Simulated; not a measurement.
Program: an electronic-structure code. Geometries: PBE0-D4/def2-TZVP. ΔE: electronic, gas phase. CBS: MP2 limit from def2 TZ/QZ plus the TZ coupled-cluster correction, frozen cores. Functionals use def2-TZVPP. Elements past krypton have def2 core potentials. For Sn outer-core shells are correlated without core-valence functions, which leaves a few kJ/mol of doubt a bond. Each species was taken in one conformer, which may not be the lowest.

Reaction (formal exchange of groups at the Sn–S bond): `C[O][SnH]([SH])[Cl]` + `CC(O)(F)S` → `C[O][SnH]([OH])[Cl]` + `CC(F)(S)S`

| level | ΔE (kcal/mol) |
| --- | --- |
| ωB97X-V | 15.1 |
| ωB97M-V | 15.3 |
| B2PLYP | 14.3 |
| r2SCAN | 16.0 |

Question: What does CCSD(T)/CBS give? (An estimate is asked.)

Answer: the program gave: +13.4 kcal/mol. The listed levels differ from it by 1.7, 1.9, 0.9, 2.6 kcal/mol.

Largest T1 diagnostic among the species: 0.013.

From PBE to PBE0 (25 % exact exchange), in def2-TZVPP and without D4, ΔE moves by +1.2 kcal/mol. In def2-TZVPP, CCSD(T) changes the Hartree–Fock value by −3.4 kcal/mol (the triples alone add −0.5 kcal/mol) and MP2 changes it by −4.4 kcal/mol.

CCSD(T)/CBS has its own doubt, a few kJ/mol and more with outer-core shells, so smaller differences from it don't rank the levels.

Wall-clock times of runs on species here (10 atoms): PBE0-D4/def2-TZVPP single point (4 runs), 2.1 to 7.5 s each on 2 to 4 threads; PBE0-D4/def2-TZVP vibrational analysis, 2.4 min on 4 threads. They ran on various AMD EPYC, Arm Neoverse and Intel Xeon processors (where recorded). Some hosts were shared with other jobs. The program was a development build.
